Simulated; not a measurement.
Results of a calculation; reference values are marked as such.
Problem. The mean radii <r> (bohr) of the occupied orbitals of an atom or ion are listed with their occupations. Code: a radial shooting solver on a logarithmic mesh with Libxc functionals. Model: Dirac Kohn-Sham, Slater X-alpha with alpha = 0.667, spin-unpolarised, spherical densities, point nucleus.

| orbital | occ. | <r> |
|---|---|---|
| 1s1/2 | 2 | 0.01178 |
| 2s1/2 | 2 | 0.04855 |
| 2p1/2 | 2 | 0.03876 |
| 2p3/2 | 4 | 0.05032 |
| 3s1/2 | 2 | 0.1272 |
| 3p1/2 | 2 | 0.1188 |
| 3p3/2 | 4 | 0.1395 |
| 3d3/2 | 4 | 0.1196 |
| 3d5/2 | 6 | 0.1255 |
| 4s1/2 | 2 | 0.2743 |
| 4p1/2 | 2 | 0.2713 |
| 4p3/2 | 4 | 0.3106 |
| 4d3/2 | 4 | 0.3039 |
| 4d5/2 | 6 | 0.3151 |
| 4f5/2 | 6 | 0.2972 |
| 4f7/2 | 8 | 0.3025 |
| 5s1/2 | 2 | 0.5555 |
| 5p1/2 | 2 | 0.5718 |
| 5p3/2 | 4 | 0.6543 |
| 5d3/2 | 4 | 0.7131 |
| 5d5/2 | 6 | 0.7411 |
| 6s1/2 | 2 | 1.217 |
| 6p1/2 | 2 | 1.347 |
| 6p3/2 | 4 | 1.606 |
| 5f5/2 | 6 | 1.024 |
| 5f7/2 | 6 | 1.057 |

Name the element and its charge. Open shells, if any, fill j = l - 1/2 first.

Solution. Z = 101, mendelevium, charge +3: Md3+ in [Rn] 5f12. The 1s radius gives Z: for a bare nucleus <r> = (2 gamma + 1)/(2Z) with gamma = sqrt(1 - (Z/c)^2), 0.01164 bohr for Z = 101, and screening makes it slightly larger (0.01178 here). The occupations add up to 98, and the charge is Z minus that.

The run behind this took 0.18 s of wall time on one thread (processor not recorded).
